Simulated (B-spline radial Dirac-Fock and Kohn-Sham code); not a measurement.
## Electron momentum distribution of Es: Compton profiles

System: atomic einsteinium in the configuration 1s2 2s2 2p6 3s2 3p6 3d10 4s2 4p6 4d10 4f14 5s2 5p6 5d10 5f10 6s2 6p6 6d1 7s2 (an excited configuration).

Method: the impulse approximation on configuration-average Dirac-Fock orbitals. Computed with a radial atomic solver. pz is in atomic units of momentum; subshell profiles are per electron, for a selection of subshells; open shells are spread over both j values by their weights.

| pz | J total | J 1s1/2 | J 2p1/2 | J 4d5/2 | J 7s1/2 |
| --- | --- | --- | --- | --- | --- |
| 0.2 | 12.25 | 0.00658 | 0.0113 | 0.0540 | 1.06 |
| 0.29 | 11.32 | 0.00658 | 0.0113 | 0.0540 | 0.632 |
| 0.41 | 10.40 | 0.00658 | 0.0113 | 0.0540 | 0.257 |
| 0.58 | 9.637 | 0.00658 | 0.0113 | 0.0540 | 0.0768 |
| 0.82 | 8.841 | 0.00658 | 0.0113 | 0.0540 | 0.0574 |
| 1.2 | 7.563 | 0.00658 | 0.0113 | 0.0540 | 0.0357 |
| 1.7 | 6.336 | 0.00658 | 0.0113 | 0.0540 | 0.00834 |
| 2.3 | 5.429 | 0.00657 | 0.0113 | 0.0539 | 0.00346 |
| 3.3 | 4.114 | 0.00657 | 0.0113 | 0.0532 | 0.00243 |
| 4.7 | 2.739 | 0.00655 | 0.0113 | 0.0497 | 0.000511 |
| 6.7 | 1.918 | 0.00652 | 0.0113 | 0.0381 | 0.000354 |
| 9.5 | 1.292 | 0.00645 | 0.0112 | 0.0180 | 8.68e-05 |
| 14 | 0.6852 | 0.00631 | 0.0109 | 0.00358 | 4.48e-05 |
| 19 | 0.3870 | 0.00609 | 0.0103 | 0.00229 | 1.35e-05 |
| 27 | 0.1828 | 0.00564 | 0.00865 | 0.00159 | 4.56e-06 |
| 39 | 0.07478 | 0.00482 | 0.00565 | 0.000406 | 2.13e-06 |
| 55 | 0.02969 | 0.00370 | 0.00274 | 5.61e-05 | < 1e-6 |
| 78 | 0.01142 | 0.00237 | 0.000923 | 4.69e-06 | < 1e-6 |

Question: What is the peak value J(0), and which subshell contributes most to it?

Answer: J(0) = 13.66. The 7s1/2 subshell gives the largest part, 25 %.

Mean momentum ⟨p⟩ by subshell (a.u.): 1s1/2 129, 2s1/2 45.8, 2p1/2 59.0, 2p3/2 45.1, 3s1/2 22.4, 3p1/2 26.6, 3p3/2 22.4, 3d3/2 26.9, 3d5/2 25.7, 4s1/2 12.0, 4p1/2 13.6, 4p3/2 11.9, 4d3/2 13.4, 4d5/2 12.9, 4f5/2 14.3, 4f7/2 14.0, 5s1/2 6.19, 5p1/2 6.68, 5p3/2 5.86, 5d3/2 6.02, 5d5/2 5.78, 5f5/2 4.78, 5f7/2 4.64, 6s1/2 2.61, 6p1/2 2.65, 6p3/2 2.14, 6d3/2 1.33, 6d5/2 1.24, 7s1/2 0.626.
